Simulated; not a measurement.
Bond length: PBE against PBE0 for 8 species with Si–H bonds (Å; each level at its own relaxed geometries; where no basis is named, def2-TZVP; DFT functionals carry a dispersion term only where D3 is named).

| species | quantity | PBE |
|---|---|---|
| CH6F2Si2 (SMILES FC[SiH2][SiH2]F), singlet | mean Si–H bond | 1.497 |
| C2H8F2Si2 (SMILES F[SiH2]CC[SiH2]F), singlet | mean Si–H bond | 1.495 |
| C2H9ClSi2 (SMILES C[SiH2][Si@@H](C)Cl), singlet | mean Si–H bond | 1.501 |
| C3H12Si2 (SMILES CC(C)([SiH3])[SiH3]), singlet | mean Si–H bond | 1.498 |
| C2H10OSi2 (SMILES C[SiH2][Si@@H](C)O), singlet | mean Si–H bond | 1.505 |
| F3H5Si3 (SMILES F[SiH2][Si](F)(F)[SiH3]), singlet | mean Si–H bond | 1.495 |
| C2H7FSi (SMILES FCC[SiH3]), singlet | mean Si–H bond | 1.496 |
| C2H9NSi (SMILES C[C@H](N)[SiH3]), singlet | mean Si–H bond | 1.498 |

### Question
In which direction, and by how much, should these PBE values differ from PBE0?

### Answer
Over these rows PBE lies above PBE0 in 8 and below it in 0. Mean signed difference +0.009 Å (median +0.010), mean absolute 0.009 Å. Range: +0.009 (C3H12Si2 (SMILES CC(C)([SiH3])[SiH3]), singlet) to +0.010 (CH6F2Si2 (SMILES FC[SiH2][SiH2]F), singlet); nearest: C3H12Si2 (SMILES CC(C)([SiH3])[SiH3]), singlet; C2H7FSi (SMILES FCC[SiH3]), singlet; C2H9NSi (SMILES C[C@H](N)[SiH3]), singlet.

```
species                                                  quantity    PBE   PBE0  PBE − PBE0
-------------------------------------------------  --------------  -----  -----  ----------
CH6F2Si2 (SMILES FC[SiH2][SiH2]F), singlet         mean Si–H bond  1.497  1.487      +0.010
C2H8F2Si2 (SMILES F[SiH2]CC[SiH2]F), singlet       mean Si–H bond  1.495  1.485      +0.010
C2H9ClSi2 (SMILES C[SiH2][Si@@H](C)Cl), singlet    mean Si–H bond  1.501  1.491      +0.010
C3H12Si2 (SMILES CC(C)([SiH3])[SiH3]), singlet     mean Si–H bond  1.498  1.489      +0.009
C2H10OSi2 (SMILES C[SiH2][Si@@H](C)O), singlet     mean Si–H bond  1.505  1.495      +0.010
F3H5Si3 (SMILES F[SiH2][Si](F)(F)[SiH3]), singlet  mean Si–H bond  1.495  1.486      +0.010
C2H7FSi (SMILES FCC[SiH3]), singlet                mean Si–H bond  1.496  1.487      +0.009
C2H9NSi (SMILES C[C@H](N)[SiH3]), singlet          mean Si–H bond  1.498  1.489      +0.009
```

PBE0 is itself an approximate functional, so these are differences between two approximations. How the rows were picked: each rests on the lowest structure that PBE0 found for a species, here main-group singlets alone whose bonds of this kind lie within 0.06 Å of each other, and only if it has the bonds drawn (isomer and cluster sets apart). 230 such values of this class stand on points that pass the checks (modes over 15 cm⁻¹, clear bonding, no singlet with degenerate open orbitals and, where defined, T1 under 0.022 for singlets or 0.03 for open shells and <S²> within 0.1 of the pure value); species with a large T1 in CCSD(T) are not taken. For 220 of them PBE reaches like points (same bonds, angles within 12°, torsions within 30°, angle sums at three-coordinate atoms within 8°) that pass too; the other 10 are left out, so the spread may be understated. These 8, one a species, are a random draw from those not tabulated elsewhere. Differences are taken before rounding.
